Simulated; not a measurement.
Input (PBE0/def2-TZVP):

Input:
```yaml
crystal:
  periodic: [false, false, false]
  atoms:
    - {symbol: Mo, position_ang: [0.01629055, 0.03029503, -0.00753515]}
    - {symbol: H, position_ang: [0.64321242, 0.66943727, 1.48701902]}
    - {symbol: H, position_ang: [-1.17163931, -0.44224044, 1.11528431]}
    - {symbol: H, position_ang: [0.44757906, -1.38192945, 0.83792503]}
    - {symbol: H, position_ang: [0.86443269, -1.12127866, -0.94081298]}
    - {symbol: H, position_ang: [0.12187095, 0.70070351, -1.66249241]}
    - {symbol: H, position_ang: [-1.58965902, 0.30291652, -0.52044651]}
basis:
  gaussian:
    orbitals: def2-TZVP
hamiltonian:
  xc: {name: PBE0}
total_charge: -1
magnetization: {spin_polarized: true, initial_magnetization: 1}
relax: {f_tol: 0.003, max_steps: 100}
```

End of the output:

```
mean field -1951.18477700 eV, -71.7047179942 hartree, gradient 2.3e-5 eV, S^2 0.758274; 0 other end points of the search recorded, 0 dependent functions left out
the calculation of the forces begins
reference -1951.18482269 eV, -71.7047196731 hartree; 11, 10 occupied and 65, 66 virtual orbitals, 642 factors
relax step   5: F+E_penalty+E_count = -1951.18477700 eV  Δ(F+E_penalty+E_count) = -1.381e-4 eV  max|allowed force component| = 8.834e-3 eV/Å  Δτ_max = 0.0062 Å  (40 SCF iters, accepted)
these checks for a lower state are left out or cut short: starts, cluster_reference, orbital_swaps, neighbouring_geometries, increment
integrals: 0.02 GiB planned
642 factors; their error is unknown
mean field: 0.23 GiB planned
mean field -1951.18474659 eV, -71.7047168765 hartree, gradient 1.5e-5 eV, S^2 0.758266; 0 other end points of the search recorded, 0 dependent functions left out
the calculation of the forces begins
reference -1951.18479226 eV, -71.7047185549 hartree; 11, 10 occupied and 65, 66 virtual orbitals, 642 factors
relax step   6: F+E_penalty+E_count = -1951.18474659 eV  Δ(F+E_penalty+E_count) = +3.041e-5 eV  max|allowed force component| = 1.140e-2 eV/Å  Δτ_max = 0.0062 Å  (34 SCF iters, rejected (line search))
these checks for a lower state are left out or cut short: starts, cluster_reference, orbital_swaps, neighbouring_geometries, increment
integrals: 0.02 GiB planned
642 factors; their error is unknown
mean field: 0.23 GiB planned
mean field evaluation 64: about -1951.1116 eV, gradient 2.2e-1 eV
mean field -1951.18479999 eV, -71.7047188391 hartree, gradient 1.3e-5 eV, S^2 0.758281; 0 other end points of the search recorded, 0 dependent functions left out
the calculation of the forces begins
reference -1951.18484567 eV, -71.7047205177 hartree; 11, 10 occupied and 65, 66 virtual orbitals, 642 factors
relax step   7: F+E_penalty+E_count = -1951.18479999 eV  Δ(F+E_penalty+E_count) = -2.299e-5 eV  max|allowed force component| = 4.007e-3 eV/Å  Δτ_max = 0.0030 Å  (33 SCF iters, accepted)
these checks for a lower state are left out or cut short: starts, cluster_reference, orbital_swaps, neighbouring_geometries, increment
integrals: 0.02 GiB planned
642 factors; their error is unknown
mean field: 0.23 GiB planned
mean field -1951.18480087 eV, -71.7047188715 hartree, gradient 4.7e-5 eV, S^2 0.758282; 0 other end points of the search recorded, 0 dependent functions left out
the calculation of the forces begins
reference -1951.18484655 eV, -71.7047205500 hartree; 11, 10 occupied and 65, 66 virtual orbitals, 642 factors
relax step   8: F+E_penalty+E_count = -1951.18480087 eV  Δ(F+E_penalty+E_count) = -8.802e-7 eV  max|allowed force component| = 1.095e-3 eV/Å  Δτ_max = 0.0008 Å  (28 SCF iters, accepted)
integrals: 0.02 GiB planned
642 factors; their error is unknown
mean field: 0.23 GiB planned
mean field evaluation 96: about -1951.1848 eV, gradient 3.2e-5 eV
mean field -1951.18480087 eV, -71.7047188715 hartree, gradient 4.7e-5 eV, S^2 0.758282; 2 other end points of the search recorded, 0 dependent functions left out
the calculation of the forces begins
reference -1951.18484655 eV, -71.7047205500 hartree; 11, 10 occupied and 65, 66 virtual orbitals, 642 factors
Total energy: -1951.18484655 eV, -71.7047205500 hartree
Atom 0 at     0.026920     0.052864    -0.021945 Å, force    -0.000124    -0.000538     0.001095 eV/Å
Atom 1 at     0.610258     0.605125     1.512517 Å, force    -0.000092    -0.000063    -0.000323 eV/Å
Atom 2 at    -1.140340    -0.408498     1.107919 Å, force     0.000378     0.000051    -0.000307 eV/Å
Atom 3 at     0.459878    -1.337160     0.833814 Å, force    -0.000209     0.000392    -0.000207 eV/Å
Atom 4 at     0.839659    -1.132709    -0.927232 Å, force     0.000146    -0.000082    -0.000003 eV/Å
Atom 5 at     0.120184     0.704184    -1.684133 Å, force     0.000039     0.000157    -0.000300 eV/Å
Atom 6 at    -1.584469     0.274098    -0.511998 Å, force    -0.000138     0.000083     0.000046 eV/Å
Dipole moment:     0.165985     0.268950     0.057821 e Å
```

The spin state was set by rule; other spins were not relaxed.
